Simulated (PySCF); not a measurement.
Harmonic spectrum computed at PBE0 in the def2-TZVP basis family (core potentials from Rb on, PySCF, no spin–orbit coupling):

```tsv
ω (cm⁻¹)	IR (km/mol)
162	0.3
466	0.3
489	10.3
```

Problem. Which molecule gave it? In each, all ligands are bound to the one heavy central atom.
A. TaS₂⁺ (singlet)
B. IS₂⁺ (singlet)
C. AsS₂⁺ (singlet)
D. AtS₂⁺ (singlet)

Solution. B. It has C2v symmetry with I–S 2.200 Å (×2).

Timing: 4 timed runs behind this (inputs of 3 atoms) took 11 to 20 s of wall time each, on 4 threads (processor not recorded).
